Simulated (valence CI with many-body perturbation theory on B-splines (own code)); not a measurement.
Values are calculated unless marked as measured or tabulated.
# Fl108+: what each term of the Hamiltonian does

Level of theory: relativistic CI+MBPT: four valence electrons over a frozen Dirac-Fock core [He], a basis of 11 s, 11 p, 9 d, 7 f, 5 g, 2 h, 1 i functions for each j, with the one-electron correlation potential Σ1, the two-electron term Σ2, the three-electron term Σ3, Breit, model QED; selected CI, second order for the rest (own B-spline code, finite nucleus).

The last digits are not significant, and no measured levels were compared; by estimate large intervals hold to a few tenths of a per cent, small ones and those within an open d or f shell to about a per cent. Among the levels kept, up to 320 cm⁻¹ of a level comes from second order outside the variational space, and about a tenth of that is noise between levels of different J, which matters for small intervals. The start configuration was taken from a lighter ion of the sequence.

Each rung adds one term. CI alone is the Dirac-Coulomb CI over the frozen core; QED comes last and gives the full result, which names the levels. Energies are above (2s^2 2p1/2^2) J=0 on the same rung, in eV.

Levels are named by their leading jj configuration (3d3/2^4 stands for four electrons in 3d with j = 3/2), which in mixed levels can hold well under half, so a name can repeat and another be missing. Letters in brackets count levels of one name in rising energy.

| Level | CI alone | + Σ1 | + Σ2 | + Σ3 | + Breit | Full |
| --- | --- | --- | --- | --- | --- | --- |
| (2s^2 2p1/2 2p3/2) J=1 | 12599 | 12600 | 12600 | 12600 | 12433 | 12425 |
| (2s^2 2p1/2 2p3/2) J=2 | 12638 | 12639 | 12639 | 12639 | 12440 | 12432 |
| (2s 2p1/2^2 2p3/2) J=2 | 13121 | 13121 | 13121 | 13120 | 13040 | 12947 |
| (2s 2p1/2^2 2p3/2) J=1 | 13274 | 13274 | 13273 | 13273 | 13212 | 13119 |
| (2s^2 2p3/2^2) J=2 | 25345 | 25347 | 25347 | 25346 | 25023 | 25005 |
| (2s^2 2p3/2^2) J=0 | 25433 | 25436 | 25436 | 25435 | 25148 | 25130 |
| (2s 2p1/2 2p3/2^2) J=2 [a] | 25695 | 25696 | 25696 | 25695 | 25465 | 25363 |
| (2s 2p1/2 2p3/2^2) J=3 | 25786 | 25787 | 25787 | 25786 | 25498 | 25396 |
| (2s 2p1/2 2p3/2^2) J=0 | 25861 | 25863 | 25862 | 25862 | 25668 | 25566 |
| (2s 2p1/2 2p3/2^2) J=2 [b] | 25949 | 25951 | 25950 | 25949 | 25699 | 25597 |
| (2s 2p1/2 2p3/2^2) J=1 [a] | 25929 | 25930 | 25930 | 25929 | 25704 | 25602 |
| (2s 2p1/2 2p3/2^2) J=1 [b] | 25933 | 25934 | 25934 | 25933 | 25706 | 25604 |
| (2p1/2^2 2p3/2^2) J=2 | 26471 | 26472 | 26470 | 26469 | 26341 | 26156 |
| (2p1/2^2 2p3/2^2) J=0 | 26561 | 26561 | 26560 | 26559 | 26467 | 26281 |
| (2s^2 2p1/2 3s) J=0 | 32431 | 32432 | 32433 | 32432 | 32237 | 32240 |
| (2s^2 2p1/2 3s) J=1 | 32441 | 32442 | 32443 | 32442 | 32238 | 32241 |
| (2s^2 2p1/2 3p1/2) J=1 | 32573 | 32574 | 32574 | 32574 | 32394 | 32371 |
| (2s^2 2p1/2 3p1/2) J=0 | 32684 | 32685 | 32685 | 32684 | 32526 | 32502 |
| (2s 2p1/2^2 3s) J=1 | 32905 | 32905 | 32905 | 32904 | 32817 | 32735 |
| (2s 2p1/2^2 3s) J=0 | 32994 | 32994 | 32994 | 32993 | 32914 | 32833 |
| (2s 2p1/2^2 3p1/2) J=1 | 33062 | 33062 | 33061 | 33060 | 32999 | 32891 |
| (2s 2p1/2^2 3p1/2) J=0 | 33056 | 33056 | 33056 | 33055 | 33010 | 32902 |
| (2s^2 2p1/2 3p3/2) J=2 | 36336 | 36337 | 36338 | 36337 | 36117 | 36094 |
| (2s^2 2p1/2 3p3/2) J=1 | 36331 | 36332 | 36332 | 36332 | 36122 | 36099 |
| (2s^2 2p1/2 3d3/2) J=2 | 36449 | 36451 | 36451 | 36450 | 36234 | 36206 |
| (2s^2 2p1/2 3d3/2) J=1 | 36480 | 36482 | 36482 | 36481 | 36260 | 36231 |
| (2s 2p1/2^2 3p3/2) J=2 | 36801 | 36801 | 36801 | 36800 | 36700 | 36592 |
| (2s 2p1/2^2 3p3/2) J=1 | 36816 | 36816 | 36816 | 36815 | 36718 | 36610 |
| (2s 2p1/2^2 3d3/2) J=2 | 36922 | 36922 | 36922 | 36921 | 36820 | 36706 |
| (2s 2p1/2^2 3d3/2) J=1 | 36911 | 36911 | 36910 | 36910 | 36820 | 36706 |
| (2s^2 2p1/2 3d5/2) J=3 | 37200 | 37202 | 37202 | 37201 | 36973 | 36946 |

(1) How does the ionisation energy move along the ladder, and which term matters most?

Results:

(1) CI alone 55530, + Σ1 55531, + Σ2 55532, + Σ3 55531, + Breit 55302, + QED 55273 eV. The largest step is Breit, -229 eV.

Cost: the run behind this took 3.3 min on one thread of Intel Xeon Platinum 8375C (Ice Lake). The host was shared with other jobs, which can slow a run.
